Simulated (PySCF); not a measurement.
C4H9NP2.
Structure used (PBE0-D3(BJ)/def2-SVP), in Å, numbered top down from 1:
```
atom  x, y, z in Å
C1    -0.3393    1.5515    1.1942
P2    -0.4853   -0.2346    0.7537
C3     1.0308   -0.4404   -0.2981
P4     2.5792   -0.4258    0.7500
C5    -1.7451   -0.0478   -0.6319
C6    -1.9097   -1.2776   -1.3813
N7    -2.0015   -2.2683   -1.9738
H8    -0.1879    2.1999    0.3160
H9     0.5159    1.6762    1.8755
H10   -1.2456    1.8720    1.7296
H11    1.1104    0.3859   -1.0266
H12    0.9266   -1.3830   -0.8579
H13    2.4228   -1.7290    1.3126
H14    3.4787   -0.8711   -0.2669
H15   -2.7091    0.2314   -0.1761
H16   -1.4504    0.7623   -1.3207
```

Computed with core-valence-separated Tamm–Dancoff BHandHLYP/aug-pcX-1 (pcseg-1 on H, def2-SVPD on P) in PySCF, non-relativistic, gas phase, PBE0-D3(BJ)/def2-SVP geometry. Absolute energies from this functional tend to lie a few eV below measured edges; no shift was applied.

The lowest roots of each edge with f over 0.003 (five at most, numbered afresh; weaker and dark ones are left out), with transition dipoles (au) in the frame of the coordinates:

```
root  edge  E (eV)       μx       μy       μz
   1     C  284.11   0.0828  -0.0314   0.0340
   2     C  284.12  -0.0465  -0.0397   0.0737
   3     C  285.62   0.0066  -0.0360  -0.0017
   4     C  285.66   0.0485   0.0025   0.0194
   5     C  285.78  -0.0042  -0.0644   0.0058
   6     N  397.31   0.0429  -0.0382   0.0554
   7     N  397.35   0.0674   0.0173  -0.0407
```

Task: What are the oscillator strengths?

Result: f = (2/3) ΔE |μ|², with ΔE in hartree (27.2114 eV):

```csv
root,ΔE (Eh),|μ|² (au),f,core hole on
1,10.4410,0.008998,0.063,C6
2,10.4412,0.009170,0.064,C6
3,10.4965,0.001342,0.009,C1
4,10.4978,0.002735,0.019,C3
5,10.5021,0.004199,0.029,C1
6,14.6008,0.006369,0.062,N7
7,14.6025,0.006499,0.063,N7
```

Task: Molecules are fixed in this frame and the field points along (1, 0, −1)/√2. What effective strengths 3 f cos²θ do the roots have (θ between field and μ)?

Result: root 1 (C6): 0.025, root 2 (C6): 0.151, root 3 (C1): 0.001, root 4 (C3): 0.009, root 5 (C1): 0.001, root 6 (N7): 0.002, root 7 (N7): 0.171. Root 7 is the strongest. Averaged over all orientations cos²θ is 1/3, which gives f back.

One conformer stands for the species.

Time and hardware: the PySCF run behind this (16 atoms in its input) took 28 s of wall time on one thread of Arm Neoverse V1, with a peak memory of 1.1 GiB. The host was shared with other jobs.
